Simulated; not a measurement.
## Nudged elastic band run: C4H14N2Si

input.yaml

```yaml
crystal:
  periodic: [false, false, false]
  atoms:
    - { symbol: Si, position_ang: [0.208327, 0.718064, 0.830177] }
    - { symbol: H, position_ang: [0.451813, 1.722622, 1.916367] }
    - { symbol: "N", position_ang: [1.790414, 0.05061, 0.494096] }
    - { symbol: C, position_ang: [1.959229, -1.216074, -0.204539] }
    - { symbol: H, position_ang: [1.044835, -1.826253, -0.113104] }
    - { symbol: H, position_ang: [2.180459, -1.087474, -1.286754] }
    - { symbol: H, position_ang: [2.796921, -1.793989, 0.236551] }
    - { symbol: C, position_ang: [2.989073, 0.877608, 0.48601] }
    - { symbol: H, position_ang: [3.297082, 1.182969, -0.53811] }
    - { symbol: H, position_ang: [2.82473, 1.792415, 1.080526] }
    - { symbol: H, position_ang: [3.841823, 0.329773, 0.936802] }
    - { symbol: "N", position_ang: [-0.758596, 1.57874, -0.347087] }
    - { symbol: C, position_ang: [-1.544818, 0.882481, -1.355981] }
    - { symbol: H, position_ang: [-1.755862, -0.150224, -1.029675] }
    - { symbol: H, position_ang: [-2.517129, 1.393448, -1.511648] }
    - { symbol: H, position_ang: [-1.035508, 0.834308, -2.343358] }
    - { symbol: C, position_ang: [-0.509886, 2.976282, -0.672845] }
    - { symbol: H, position_ang: [0.087684, 3.104194, -1.601795] }
    - { symbol: H, position_ang: [-1.467148, 3.51689, -0.819949] }
    - { symbol: H, position_ang: [0.031589, 3.46958, 0.151912] }
    - { symbol: H, position_ang: [-0.627031, -0.47227, 1.195502] }
basis:
  gaussian: { orbitals: "6-31G*" }
hamiltonian:
  xc: pbe
neb:
  order_check: false
  images: 4
  f_tol: 0.03
  max_iterations: 60
  climbing: false
  final_atoms:
    - { symbol: Si, position_ang: [-0.18258588, 1.13306095, 1.28073591] }
    - { symbol: H, position_ang: [1.95500187, -0.26177858, 1.83257652] }
    - { symbol: "N", position_ang: [1.72277536, 0.08180962, 0.89029909] }
    - { symbol: C, position_ang: [1.65775268, -1.06686786, -0.0371313] }
    - { symbol: H, position_ang: [0.92471613, -1.79261462, 0.34405982] }
    - { symbol: H, position_ang: [1.31095319, -0.70084171, -1.01602245] }
    - { symbol: H, position_ang: [2.64223128, -1.55911391, -0.16505536] }
    - { symbol: C, position_ang: [2.7463351, 1.06850475, 0.48631109] }
    - { symbol: H, position_ang: [2.44014704, 1.50656779, -0.47705242] }
    - { symbol: H, position_ang: [2.7804625, 1.87216811, 1.23765029] }
    - { symbol: H, position_ang: [3.74658727, 0.60889882, 0.37559455] }
    - { symbol: "N", position_ang: [-0.61732382, 1.61397838, -0.37449233] }
    - { symbol: C, position_ang: [-1.21041803, 0.79444659, -1.42118866] }
    - { symbol: H, position_ang: [-1.39508516, -0.22364575, -1.04612042] }
    - { symbol: H, position_ang: [-2.1796567, 1.21842149, -1.7640354] }
    - { symbol: H, position_ang: [-0.55968621, 0.72565251, -2.32299629] }
    - { symbol: C, position_ang: [-0.4493206, 2.99893577, -0.7954133] }
    - { symbol: H, position_ang: [0.25515546, 3.09639585, -1.65173097] }
    - { symbol: H, position_ang: [-1.41426536, 3.4447867, -1.12069653] }
    - { symbol: H, position_ang: [-0.05893393, 3.60120527, 0.04216221] }
    - { symbol: H, position_ang: [-0.8268412, -0.27627016, 1.20564398] }
  initial_path:
    images:
      - { positions_ang: [[0.208327, 0.718064, 0.830177], [0.451813, 1.722622, 1.916367], [1.790414, 0.05061, 0.494096], [1.959229, -1.216074, -0.204539], [1.044835, -1.826253, -0.113104], [2.180459, -1.087474, -1.286754], [2.796921, -1.793989, 0.236551], [2.989073, 0.877608, 0.48601], [3.297082, 1.182969, -0.53811], [2.82473, 1.792415, 1.080526], [3.841823, 0.329773, 0.936802], [-0.758596, 1.57874, -0.347087], [-1.544818, 0.882481, -1.355981], [-1.755862, -0.150224, -1.029675], [-2.517129, 1.393448, -1.511648], [-1.035508, 0.834308, -2.343358], [-0.509886, 2.976282, -0.672845], [0.087684, 3.104194, -1.601795], [-1.467148, 3.51689, -0.819949], [0.031589, 3.46958, 0.151912], [-0.627031, -0.47227, 1.195502]] }
      - { positions_ang: [[0.11538298, 0.43962965, 0.50350115], [0.57633731, 1.05453558, 1.73967167], [1.84065215, 0.02877373, 0.52675004], [2.20873086, -1.24954434, 0.03069211], [1.39365743, -1.88695658, -0.14367754], [2.71985481, -1.11248387, -0.84307239], [2.80116833, -1.77689669, 0.6908821], [2.85158411, 1.02435568, 0.41593218], [3.29437911, 1.15552857, -0.55615869], [2.46317943, 1.901495, 0.69928819], [3.61572072, 0.79709904, 1.03727139], [-0.78840607, 1.54904113, -0.4727306], [-1.82293083, 1.10804469, -1.24678521], [-2.18277775, 0.25123206, -0.75689277], [-2.57150087, 1.82613915, -1.36244169], [-1.54448689, 0.88714915, -2.2386726], [-0.33799309, 2.89017317, -0.71756308], [-0.00978434, 3.11755466, -1.69146808], [-1.08068836, 3.51619141, -0.52692298], [0.4133067, 3.11382125, -0.12234965], [-0.66738474, -0.75118245, 0.53784445]] }
      - { positions_ang: [[0.02243896, 0.1611953, 0.1768253], [0.70086163, 0.38644916, 1.56297633], [1.89089031, 0.00693747, 0.55940409], [2.45823272, -1.28301469, 0.26592321], [1.74247987, -1.94766016, -0.17425108], [3.25925061, -1.13749375, -0.39939078], [2.80541567, -1.75980438, 1.1452132], [2.71409522, 1.17110336, 0.34585437], [3.29167622, 1.12808815, -0.57420739], [2.10162885, 2.010575, 0.31805037], [3.38961844, 1.26442508, 1.13774079], [-0.81821614, 1.51934226, -0.5983742], [-2.10104367, 1.33360838, -1.13758941], [-2.60969351, 0.65268811, -0.48411053], [-2.62587274, 2.2588303, -1.21323537], [-2.05346577, 0.93999029, -2.1339872], [-0.16610018, 2.80406434, -0.76228116], [-0.10725268, 3.13091533, -1.78114116], [-0.69422873, 3.51549282, -0.23389696], [0.79502439, 2.7580625, -0.3966113], [-0.70773848, -1.03009489, -0.1198131]] }
      - { positions_ang: [[-0.05574362, 0.2441947, 0.26693709], [1.0014994, -0.01043096, 1.54621824], [1.87736258, 0.01317739, 0.6386447], [2.39793745, -1.25317346, 0.29940475], [1.7184561, -1.94093248, -0.08281832], [3.08534945, -1.06016729, -0.34524447], [2.77447772, -1.71282936, 1.06489193], [2.66554764, 1.20928271, 0.34591459], [3.12028923, 1.19280791, -0.56199587], [2.09277535, 2.02652562, 0.34947523], [3.3705713, 1.32025024, 1.0254993], [-0.7899617, 1.52638993, -0.60385526], [-2.03416368, 1.3160015, -1.15063095], [-2.53753814, 0.63800376, -0.48739962], [-2.55837828, 2.223825, -1.26371285], [-1.95830142, 0.91825919, -2.12991486], [-0.1539871, 2.8085951, -0.78679482], [-0.07375839, 3.1293557, -1.79112836], [-0.6836522, 3.50107216, -0.29404647], [0.77691981, 2.78438756, -0.41856126], [-0.74770052, -0.99089492, -0.11778471]] }
      - { positions_ang: [[-0.11916475, 0.68862782, 0.7738365], [1.47825063, -0.13610477, 1.68939738], [1.80006897, 0.04749351, 0.76447189], [2.02784507, -1.16002066, 0.13113673], [1.32158611, -1.86677355, 0.13062075], [2.19815132, -0.8805045, -0.68063346], [2.7083545, -1.63597164, 0.44991828], [2.70594137, 1.13889373, 0.41611284], [2.78021813, 1.34968785, -0.51952415], [2.43661893, 1.94934686, 0.79356276], [3.55857928, 0.96457453, 0.70054693], [-0.70364276, 1.57018416, -0.4891738], [-1.62229085, 1.05522405, -1.2859098], [-1.96631165, 0.20717901, -0.76676002], [-2.36901749, 1.72112324, -1.51387413], [-1.25899381, 0.82195585, -2.22645557], [-0.30165385, 2.90376544, -0.79110406], [0.09069854, 3.11287577, -1.72142966], [-1.04895878, 3.47292943, -0.7073715], [0.35899294, 3.19279641, -0.18819953], [-0.78727086, -0.63358254, 0.54392963]] }
      - { positions_ang: [[-0.18258588, 1.13306095, 1.28073591], [1.95500187, -0.26177858, 1.83257652], [1.72277536, 0.08180962, 0.89029909], [1.65775268, -1.06686786, -0.0371313], [0.92471613, -1.79261462, 0.34405982], [1.31095319, -0.70084171, -1.01602245], [2.64223128, -1.55911391, -0.16505536], [2.7463351, 1.06850475, 0.48631109], [2.44014704, 1.50656779, -0.47705242], [2.7804625, 1.87216811, 1.23765029], [3.74658727, 0.60889882, 0.37559455], [-0.61732382, 1.61397838, -0.37449233], [-1.21041803, 0.79444659, -1.42118866], [-1.39508516, -0.22364575, -1.04612042], [-2.1796567, 1.21842149, -1.7640354], [-0.55968621, 0.72565251, -2.32299629], [-0.4493206, 2.99893577, -0.7954133], [0.25515546, 3.09639585, -1.65173097], [-1.41426536, 3.4447867, -1.12069653], [-0.05893393, 3.60120527, 0.04216221], [-0.8268412, -0.27627016, 1.20564398]] }
```

Run as:

```bash
$ dft run input.yaml --threads 4 --pin off --max-ram 5120MiB --backend cpu --events-out ev --progress --plain --runs-dir out
```

Output, in part (warnings, iteration lines, the closing report on the highest movable image, with atoms numbered from 0):

```
NEB end point (image 0): max|allowed force component| = 2.082e-2 eV/Å (the criterion of neb.relax_end_points is 1.000e-2)
NEB end point (image 5): max|allowed force component| = 2.250e-2 eV/Å (the criterion of neb.relax_end_points is 1.000e-2)
NEB iter   1: max|band force component| = 1.362e1 eV/Å  barrier→ = 10.0357 eV  barrier← = 8.8219 eV  Δτ_max = 0.2000 Å  (185 SCF iters)
NEB iter   2: max|band force component| = 3.717e0 eV/Å  barrier→ = 4.2654 eV  barrier← = 3.0517 eV  Δτ_max = 0.2000 Å  (139 SCF iters)
NEB iter   3: max|band force component| = 2.550e0 eV/Å  barrier→ = 3.1678 eV  barrier← = 1.9541 eV  Δτ_max = 0.1998 Å  (132 SCF iters)
NEB iter   4: max|band force component| = 4.002e0 eV/Å  barrier→ = 2.5607 eV  barrier← = 1.3469 eV  Δτ_max = 0.1004 Å  (126 SCF iters)
NEB iter   5: max|band force component| = 1.380e0 eV/Å  barrier→ = 2.1772 eV  barrier← = 0.9634 eV  Δτ_max = 0.2000 Å  (121 SCF iters)
NEB iter   6: max|band force component| = 7.051e-1 eV/Å  barrier→ = 1.8928 eV  barrier← = 0.6791 eV  Δτ_max = 0.2000 Å  (120 SCF iters)
NEB iter   7: max|band force component| = 7.532e-1 eV/Å  barrier→ = 1.6475 eV  barrier← = 0.4337 eV  Δτ_max = 0.1998 Å  (125 SCF iters)
NEB iter   8: max|band force component| = 5.792e-1 eV/Å  barrier→ = 1.6190 eV  barrier← = 0.4053 eV  Δτ_max = 0.2000 Å  (117 SCF iters)
NEB iter   9: max|band force component| = 5.206e-1 eV/Å  barrier→ = 1.7559 eV  barrier← = 0.5422 eV  Δτ_max = 0.2000 Å  (120 SCF iters)
NEB iter  10: max|band force component| = 2.788e-1 eV/Å  barrier→ = 1.6655 eV  barrier← = 0.4517 eV  Δτ_max = 0.2000 Å  (119 SCF iters)
NEB iter  11: max|band force component| = 2.228e-1 eV/Å  barrier→ = 1.5569 eV  barrier← = 0.3431 eV  Δτ_max = 0.2000 Å  (121 SCF iters)
NEB iter  12: max|band force component| = 1.764e-1 eV/Å  barrier→ = 1.5131 eV  barrier← = 0.2993 eV  Δτ_max = 0.1488 Å  (120 SCF iters)
NEB iter  13: max|band force component| = 1.012e-1 eV/Å  barrier→ = 1.4255 eV  barrier← = 0.2117 eV  Δτ_max = 0.1527 Å  (122 SCF iters)
NEB iter  14: max|band force component| = 9.154e-2 eV/Å  barrier→ = 1.3656 eV  barrier← = 0.1518 eV  Δτ_max = 0.2000 Å  (121 SCF iters)
NEB iter  15: max|band force component| = 1.668e-1 eV/Å  barrier→ = 1.2915 eV  barrier← = 0.0777 eV  Δτ_max = 0.0995 Å  (118 SCF iters)
NEB iter  16: max|band force component| = 1.233e-1 eV/Å  barrier→ = 1.2738 eV  barrier← = 0.0601 eV  Δτ_max = 0.1003 Å  (122 SCF iters)
NEB iter  17: max|band force component| = 1.513e-1 eV/Å  barrier→ = 1.2631 eV  barrier← = 0.0494 eV  Δτ_max = 0.0502 Å  (122 SCF iters)
NEB iter  18: max|band force component| = 1.046e-1 eV/Å  barrier→ = 1.2558 eV  barrier← = 0.0420 eV  Δτ_max = 0.0502 Å  (124 SCF iters)
NEB iter  19: max|band force component| = 9.616e-2 eV/Å  barrier→ = 1.2495 eV  barrier← = 0.0358 eV  Δτ_max = 0.0502 Å  (124 SCF iters)
NEB iter  20: max|band force component| = 5.423e-2 eV/Å  barrier→ = 1.2438 eV  barrier← = 0.0300 eV  Δτ_max = 0.0501 Å  (124 SCF iters)
NEB iter  21: max|band force component| = 5.577e-2 eV/Å  barrier→ = 1.2384 eV  barrier← = 0.0246 eV  Δτ_max = 0.0501 Å  (124 SCF iters)
NEB iter  22: max|band force component| = 5.767e-2 eV/Å  barrier→ = 1.2333 eV  barrier← = 0.0195 eV  Δτ_max = 0.1003 Å  (124 SCF iters)
NEB iter  23: max|band force component| = 5.062e-2 eV/Å  barrier→ = 1.2241 eV  barrier← = 0.0103 eV  Δτ_max = 0.1000 Å  (122 SCF iters)
NEB iter  24: max|band force component| = 5.774e-2 eV/Å  barrier→ = 1.2245 eV  barrier← = 0.0108 eV  Δτ_max = 0.0501 Å  (122 SCF iters)
NEB iter  25: max|band force component| = 4.722e-2 eV/Å  barrier→ = 1.2248 eV  barrier← = 0.0110 eV  Δτ_max = 0.0501 Å  (124 SCF iters)
NEB iter  26: max|band force component| = 5.758e-2 eV/Å  barrier→ = 1.2251 eV  barrier← = 0.0114 eV  Δτ_max = 0.0501 Å  (124 SCF iters)
NEB iter  27: max|band force component| = 7.873e-2 eV/Å  barrier→ = 1.2258 eV  barrier← = 0.0121 eV  Δτ_max = 0.0251 Å  (125 SCF iters)
NEB iter  28: max|band force component| = 4.985e-2 eV/Å  barrier→ = 1.2254 eV  barrier← = 0.0117 eV  Δτ_max = 0.0501 Å  (128 SCF iters)
NEB iter  29: max|band force component| = 3.095e-2 eV/Å  barrier→ = 1.2255 eV  barrier← = 0.0118 eV  Δτ_max = 0.1005 Å  (126 SCF iters)
NEB iter  30: max|band force component| = 2.538e-2 eV/Å  barrier→ = 1.2257 eV  barrier← = 0.0120 eV  Δτ_max = 0.0000 Å  (293 SCF iters)
Total energy: -15218.76197552 eV, -559.2791869528 hartree
Atom 0 at    -0.321304     0.874349     1.231384 Å, force    -0.000485     0.001749     0.005611 eV/Å
Atom 1 at     2.122877     0.112264     1.792499 Å, force    -0.001299    -0.000400     0.000208 eV/Å
Atom 2 at     1.734691     0.062657     0.841812 Å, force    -0.006455     0.002505    -0.002564 eV/Å
Atom 3 at     1.800036    -1.334767     0.371926 Å, force     0.002841    -0.000445    -0.001792 eV/Å
Atom 4 at     1.250346    -1.977453     1.075615 Å, force    -0.000535     0.000890    -0.001297 eV/Å
Atom 5 at     1.304636    -1.397658    -0.609511 Å, force     0.000081     0.001527    -0.000348 eV/Å
Atom 6 at     2.843085    -1.697781     0.276003 Å, force     0.000014    -0.000314    -0.001028 eV/Å
Atom 7 at     2.492830     0.990196    -0.019622 Å, force     0.004545    -0.001119    -0.000512 eV/Å
Atom 8 at     2.019102     1.015701    -1.012997 Å, force     0.000798     0.000288     0.000875 eV/Å
Atom 9 at     2.441736     2.002137     0.411535 Å, force    -0.000230    -0.000378     0.002152 eV/Å
Atom 10 at     3.551248     0.684640    -0.127367 Å, force     0.000551     0.000849     0.000172 eV/Å
Atom 11 at    -0.659709     1.674134    -0.317189 Å, force     0.003154    -0.003465    -0.000798 eV/Å
Atom 12 at    -1.010368     1.052508    -1.585311 Å, force     0.000243    -0.000290    -0.000512 eV/Å
Atom 13 at    -1.161849    -0.028929    -1.446500 Å, force    -0.001032    -0.000414     0.000822 eV/Å
Atom 14 at    -1.946647     1.484904    -1.999959 Å, force     0.000123    -0.000210     0.000778 eV/Å
Atom 15 at    -0.223439     1.200730    -2.360690 Å, force    -0.000693    -0.001122    -0.000391 eV/Å
Atom 16 at    -0.551176     3.122792    -0.428267 Å, force    -0.000231     0.000501     0.000051 eV/Å
Atom 17 at     0.259071     3.433624    -1.125691 Å, force     0.000018    -0.000744    -0.000648 eV/Å
Atom 18 at    -1.493957     3.570552    -0.809093 Å, force    -0.000052    -0.000611    -0.000454 eV/Å
Atom 19 at    -0.339532     3.559550     0.562180 Å, force     0.000275    -0.000244    -0.000469 eV/Å
Atom 20 at    -0.823677    -0.520449     0.782342 Å, force    -0.001632     0.001446     0.000142 eV/Å
Dipole moment:     0.828387    -0.284490    -0.370273 e Å
```

It converged. No image climbed, so the highest image needn't sit at the top of the path. A band with more images between the same ends climbed to 2.54 eV, so this one has probably stepped over the top. The orbitals stay closed-shell, which can raise the energy where a bond breaks towards radicals; this wasn't checked here.

Final band (atoms are numbered from 1 in the order of the input):

| image | path coordinate (Å) | energy (eV) | Si1–H2 (Å) | H2–N3 (Å) |
| --- | --- | --- | --- | --- |
| 0 | 0.00 | 0.00 | 1.50 | 2.57 |
| 1 | 2.53 | 0.04 | 1.50 | 2.67 |
| 2 | 5.05 | 0.19 | 1.50 | 2.64 |
| 3 | 7.58 | 1.20 | 2.62 | 1.03 |
| 4 | 10.10 | 1.23 | 2.62 | 1.03 |
| 5 | 12.63 | 1.21 | 2.61 | 1.03 |

The run took 3.9 min on 4 threads of Arm Neoverse V2, on a shared host, peak memory 0.23 GiB.
